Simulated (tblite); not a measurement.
Species: C₅H₉B₂BrSi.
SMILES with atom numbers: `[CH:1]#[C:2][BH:3][Si@H:4]([BH:5][Br:6])[CH2:7][CH:8]=[CH2:9]` (hydrogens: H10 on C1; H11 on B3; H12 on Si4; H13 on B5; H14, H15 on C7; H16 on C8; H17, H18 on C9)

Computed with GFN2-xTB (tblite), gas phase: L-BFGS steps from a force-field or distance-geometry start until the largest atomic force falls under 0.01 eV/Å.

Step 50: E = -638.2584 eV
```
atom  x, y, z in Å  |  force x, y, z in eV/Å
C1      3.1188    1.3264    0.3031    0.020   0.022   0.004
C2      2.2259    0.6683    0.7839    0.005  -0.023  -0.014
B3      1.1218   -0.1892    1.2951   -0.037   0.006   0.010
Si4     0.0064   -1.1611   -0.0132   -0.006  -0.021   0.045
B5      1.1044   -2.3191   -1.1716    0.002  -0.004  -0.013
Br6     2.2461   -1.5441   -2.4328    0.004   0.010  -0.011
C7     -0.8530    0.1729   -1.1341    0.002  -0.004   0.009
C8     -1.5660    1.1494   -0.2791   -0.026  -0.034   0.055
C9     -2.8696    1.1408   -0.0563    0.029   0.029  -0.058
H10     3.9027    1.9060   -0.0902    0.012   0.017  -0.021
H11     0.9517   -0.2681    2.4505    0.009  -0.008   0.027
H12    -1.1298   -1.8835    0.6148    0.027  -0.020  -0.038
H13     1.1669   -3.4892   -1.0957   -0.016  -0.003   0.029
H14    -0.0907    0.6733   -1.7319   -0.002   0.011   0.000
H15    -1.5500   -0.3251   -1.8081   -0.011   0.045  -0.023
H16    -0.9361    1.8687    0.2319    0.010  -0.017  -0.020
H17    -3.3419    1.8438    0.6082   -0.012   0.003  -0.021
H18    -3.5165    0.4360   -0.5528   -0.011  -0.008   0.041
```

Step 51: E = -638.2592 eV
```
atom  x, y, z in Å  |  force x, y, z in eV/Å
C1      3.1185    1.3274    0.3000    0.016   0.017   0.008
C2      2.2265    0.6666    0.7789   -0.005  -0.022  -0.003
B3      1.1218   -0.1898    1.2928   -0.032  -0.007   0.004
Si4     0.0056   -1.1673   -0.0132    0.011  -0.004   0.061
B5      1.1076   -2.3207   -1.1721   -0.001  -0.002  -0.009
Br6     2.2436   -1.5411   -2.4356    0.003   0.009  -0.011
C7     -0.8537    0.1695   -1.1290   -0.002   0.001   0.008
C8     -1.5662    1.1460   -0.2739   -0.031  -0.013   0.055
C9     -2.8713    1.1475   -0.0600    0.015   0.009  -0.050
H10     3.9022    1.9092   -0.0915    0.003   0.009  -0.019
H11     0.9509   -0.2671    2.4488    0.015  -0.001   0.011
H12    -1.1310   -1.8892    0.6140    0.029  -0.025  -0.035
H13     1.1774   -3.4901   -1.0928   -0.014  -0.006   0.027
H14    -0.0908    0.6720   -1.7239    0.006   0.012  -0.011
H15    -1.5500   -0.3255   -1.8054   -0.020   0.040  -0.031
H16    -0.9339    1.8612    0.2406    0.001  -0.020  -0.019
H17    -3.3450    1.8520    0.6021    0.004   0.005  -0.020
H18    -3.5210    0.4458   -0.5582    0.003  -0.002   0.034
```

**Question.** Estimate the geometry and energy of step 52. (The exact step hangs on the optimiser's Hessian estimate; all steps are aligned on step 51, rigid shifts and turns removed.)

**Answer.** E = -638.2600 eV, largest force 0.059 eV/Å
```
atom  x, y, z in Å  |  force x, y, z in eV/Å
C1      3.1186    1.3288    0.2980    0.005   0.005   0.011
C2      2.2278    0.6641    0.7744   -0.011  -0.012   0.006
B3      1.1212   -0.1899    1.2910   -0.013  -0.014   0.001
Si4     0.0052   -1.1726   -0.0124    0.025   0.010   0.053
B5      1.1108   -2.3219   -1.1719   -0.006   0.006  -0.007
Br6     2.2411   -1.5381   -2.4383   -0.001   0.000  -0.006
C7     -0.8550    0.1659   -1.1244   -0.004   0.009   0.001
C8     -1.5664    1.1419   -0.2678   -0.041   0.002   0.027
C9     -2.8729    1.1541   -0.0642    0.005  -0.010  -0.022
H10     3.9014    1.9123   -0.0936   -0.008  -0.001  -0.014
H11     0.9508   -0.2663    2.4478    0.019   0.007  -0.003
H12    -1.1303   -1.8962    0.6120    0.020  -0.033  -0.023
H13     1.1849   -3.4906   -1.0889   -0.007  -0.009   0.019
H14    -0.0913    0.6716   -1.7154    0.013   0.008  -0.018
H15    -1.5511   -0.3231   -1.8051   -0.020   0.026  -0.026
H16    -0.9303    1.8531    0.2467   -0.007  -0.007   0.001
H17    -3.3486    1.8598    0.5955    0.021   0.011  -0.017
H18    -3.5246    0.4535   -0.5615    0.010   0.000   0.016
```

The energy changes by -0.0009 eV. The first-order estimate −F·Δx gives -0.0013 eV and the mean of the old and new forces, exact on a quadratic surface, -0.0009 eV. The step makes an angle of 73° with the force vector and moves no atom by more than 0.011 Å.

What follows is the cost of the whole relaxation. On one thread of an Arm Neoverse V1, no GPU, shared host with 32 logical CPUs at a one-minute load of 29, this took 0.88 s of wall time.
